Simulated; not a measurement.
A set of 12 reactions (redistribution), with CCSD(T)/CBS values in kJ/mol:

```tsv
reaction	ΔE
`C#C[SiH2]B(C)F` + `[GaH2][GeH3]` → `C[B](F)[GeH3]` + `C#C[SiH2][GaH2]`	9.8
`C=C[SiH](Cl)N[SiH2]Cl` + `[SiH3][SiH2]Br` → `C=C[SiH](Cl)Br` + `[SiH3][SiH2]N[SiH2]Cl`	15.4
`CC(=O)[SeH]` + `O=[CH][InH2]` → `O=C[SeH]` + `C[C](=O)[InH2]`	-8.4
`[CH3][SnH2][SiH2]N` + `NC([SiH3])[SiH2]Cl` → `[CH3][SnH2][SiH2]Cl` + `N[SiH2]C(N)[SiH3]`	-4.7
`C[O][InH][Cl]` + `C#[C][Zr]([Cl])([Cl])[O]C` → `C[O][InH][O]C` + `C#[C][Zr]([Cl])([Cl])[Cl]`	96.4
`NB(O)CF` + `F[SiH](Cl)[GeH3]` → `OB(F)CF` + `N[SiH](Cl)[GeH3]`	31.8
`N[SiH2][SeH]` + `N[SiH2]S[SiH3]` → `N[SiH2]S[SiH2]N` + `[SiH3][SeH]`	-6.2
`N[SiH2][SeH]` + `C#CB[SiH2]C` → `C#CB[SiH2][SeH]` + `C[SiH2]N`	0.4
`[F][Al]([Br])[Br]` + `[F][Al]([F])[Cl]` → `[F][Al]([Cl])[Br]` + `[F][Al]([F])[Br]`	0.4
`[CH3][GeH]([Cl])[CH]=O` + `[OH][AlH][SiH3]` → `[CH3][GeH]([SiH3])[Cl]` + `O=[CH][AlH][OH]`	-12.6
`[BH2][GeH2][O]C` + `F[SiH2][SeH]` → `C[O][GeH2][SeH]` + `B[SiH2]F`	14.1
`[Br][SnH3]` + `FC[BH][AlH2]` → `FC[BH][SnH3]` + `[AlH2][Br]`	-71.8
```

Calculated with an electronic-structure code (gas phase, PBE0-D4/def2-TZVP geometries, no zero-point term in ΔE). CBS: MP2 limit from def2 TZ/QZ plus the TZ coupled-cluster correction, frozen cores. This one scheme is used for every species. DFT in def2-TZVPP. B3LYP here is the variant with VWN-RPA as its local correlation; programs differ in this. Elements past krypton have def2 core potentials. For Br, Ga, Ge, In, Se, Sn, Zr outer-core shells are correlated without core-valence functions, which leaves a few kJ/mol of doubt a bond. Scalar relativity is left out up to krypton. Each species was taken in one conformer, which may not be the lowest. Close contacts that the SMILES don't draw, and that count in the energies: Se···B 2.28 Å in `C#CB[SiH2][SeH]`; Al···F 2.14 Å in `FC[BH][AlH2]`.

**Question.** Give the mean, mean absolute and largest difference (level minus CCSD(T)/CBS, kJ/mol) for: PBE-D4, r2SCAN-D4, ωB97M-V, B2PLYP, PBE, B3LYP, MP2/def2-TZVPP, SCS-MP2/def2-TZVPP, CCSD/def2-TZVPP, CCSD(T)/def2-TZVPP, HF/def2-QZVPP, MP2/def2-QZVPP, SCS-MP2/def2-QZVPP, HF/CBS(def2). (Estimate.)

**Answer.** The calculation gave: 
```json
{"level": "PBE-D4", "mean": "-1.5", "mean absolute": "4.1", "largest": "-13.5"}
{"level": "r2SCAN-D4", "mean": "0.1", "mean absolute": "2.3", "largest": "5.8"}
{"level": "ωB97M-V", "mean": "0.5", "mean absolute": "1.9", "largest": "6.8"}
{"level": "B2PLYP", "mean": "0.7", "mean absolute": "2.0", "largest": "5.2"}
{"level": "PBE", "mean": "-0.7", "mean absolute": "3.8", "largest": "-10.1"}
{"level": "B3LYP", "mean": "1.8", "mean absolute": "3.3", "largest": "12.1"}
{"level": "MP2/def2-TZVPP", "mean": "-2.1", "mean absolute": "3.0", "largest": "-13.8"}
{"level": "SCS-MP2/def2-TZVPP", "mean": "-0.4", "mean absolute": "1.9", "largest": "-7.1"}
{"level": "CCSD/def2-TZVPP", "mean": "0.7", "mean absolute": "2.8", "largest": "7.6"}
{"level": "CCSD(T)/def2-TZVPP", "mean": "-0.4", "mean absolute": "2.1", "largest": "-4.9"}
{"level": "HF/def2-QZVPP", "mean": "6.9", "mean absolute": "8.9", "largest": "50.4"}
{"level": "MP2/def2-QZVPP", "mean": "-1.7", "mean absolute": "2.1", "largest": "-12.4"}
{"level": "SCS-MP2/def2-QZVPP", "mean": "0.0", "mean absolute": "1.3", "largest": "-3.9"}
{"level": "HF/CBS(def2)", "mean": "6.9", "mean absolute": "8.9", "largest": "50.5"}
```

The largest T1 diagnostic in the set is 0.018, for `C[C](=O)[InH2]` (customary mark 0.02).

CCSD(T)/CBS is a level of theory with its own doubt, and the functionals carry their triple-zeta basis error, so these figures describe this set and don't rank the functionals.

Wall-clock times of runs on species here (4 to 15 atoms): PBE-D4/def2-TZVPP single point (47 runs), 0.7 to 8.5 s each on 2 to 4 threads, plus one NVIDIA H100 GPU for 3 of the runs; r2SCAN-D4/def2-TZVPP single point (47 runs), 1.3 to 18 s each on 2 to 4 threads, plus one NVIDIA H100 GPU for 3 of the runs; wB97M-V/def2-TZVPP single point (47 runs), 2.9 to 42 s each on 2 to 4 threads, plus one NVIDIA H100 GPU for 3 of the runs; MP2/def2-QZVPP single point (45 runs), 6 to 45 s each on 2 to 4 threads, plus one NVIDIA H100 GPU for 5 of the runs; PBE0-D4/def2-TZVP relaxation (47 runs), 5.5 s to 4.1 min each on 2 to 4 threads, plus one NVIDIA H100 GPU for 5 of the runs; PBE0-D4/def2-TZVP vibrational analysis (32 runs), 12 s to 6.3 min each on 2 to 4 threads, plus one NVIDIA H100 GPU for one of the runs. They ran on various AMD EPYC, Arm Neoverse and Intel Xeon processors (where recorded). Some hosts and some GPUs were shared with other jobs. The program was a development build.
